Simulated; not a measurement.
```yaml
crystal:
  periodic: [false, false, false]
  atoms:
    - {symbol: B, position_ang: [-0.905135, 1.130019, 1.383538]}
    - {symbol: C, position_ang: [-0.518884, 1.665415, 0.038137]}
    - {symbol: S, position_ang: [0.730998, 0.852266, 0.602223]}
    - {symbol: Si, position_ang: [0.423162, -1.388338, -0.248785]}
    - {symbol: N, position_ang: [1.389852, -1.956217, -1.214773]}
    - {symbol: H, position_ang: [-0.606496, 1.658448, 2.658901]}
    - {symbol: H, position_ang: [-1.828191, 0.230466, 1.101251]}
    - {symbol: H, position_ang: [-0.651959, 1.758247, -0.897414]}
    - {symbol: H, position_ang: [-0.593232, 2.729547, 0.009700]}
    - {symbol: H, position_ang: [-0.978995, -1.079098, -0.972729]}
    - {symbol: H, position_ang: [0.228042, -2.234530, 0.620528]}
    - {symbol: H, position_ang: [1.598228, -1.508481, -2.357875]}
    - {symbol: H, position_ang: [2.388971, -2.476378, -0.792109]}
basis:
  gaussian: {orbitals: def2-TZVPD, point_charges: [{charge: 2.00, position_ang: [6.985, 0.408, 0.576]}]}
total_charge: 1
magnetization: {spin_polarized: false, initial_magnetization: 1}
hamiltonian: {xc: {name: B3LYP5}}
```

```sh
$ dft run in.yaml --threads 4 --pin off --events-out ev --progress --plain --max-ram 10444MiB
```

Output, abridged:

```
Functional definition: B3LYP5
1511 factors; their error is unknown
mean field evaluation 1: about -22000.7741 eV, gradient 1.1e2 eV
mean field evaluation 2: about -21926.7411 eV, gradient 1.7e2 eV
mean field evaluation 4: about -22021.9540 eV, gradient 3.5e1 eV
mean field evaluation 8: about -22025.9154 eV, gradient 6.8e-1 eV
mean field evaluation 16: about -22025.9309 eV, gradient 1.7e-3 eV
mean field -22025.93089311 eV, -809.4380306095 hartree, gradient 3.3e-5 eV, S^2 0.750000; 4 other end points of the search recorded, 0 dependent functions left out
reference -22025.93121420 eV, -809.4380424096 hartree; 28, 27 occupied and 244, 245 virtual orbitals, 1511 factors
Total energy: -22025.93121420 eV, -809.4380424096 hartree
```

It took 11 s on 4 threads of an Intel Xeon Platinum 8488C on a shared host, with 0.92 GiB of host memory at the peak.
